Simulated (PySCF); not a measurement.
**Correlation energy of Pt⁶⁹⁺ (platinum, charge +69)**

[He] 2s2 2p5, 2P determinant. All numbers are calculated (PySCF 2.14, no relativity, point nucleus, in an uncontracted even-tempered set (15 s from 48 bohr⁻², ratio 2.5; 9 p from 63 bohr⁻², ratio 2.5; 5 d from 250 bohr⁻², ratio 2.7; 4 f from 370 bohr⁻², ratio 2.7)). Frozen: nothing; 9 electrons correlated; the 10 highest virtual orbitals of each spin left out.

```tsv
level	correlation energy (mhartree)
CCSD	-320.71
(T)	-0.03
CCSD(T)	-320.74
```

Diagnostics: T1 = 2.0e-05, D1 = 0.0001, largest double amplitude 0.003.

A non-relativistic calculation at this Z misses sizeable relativistic shifts. Spin-orbit coupling, absent here, splits the open shell strongly.

Cost of the coupled-cluster step: of the order of 40 core-seconds, for 9 correlated electrons.

At this charge a non-relativistic calculation is a model, useful for the Z dependence of the correlation energy.
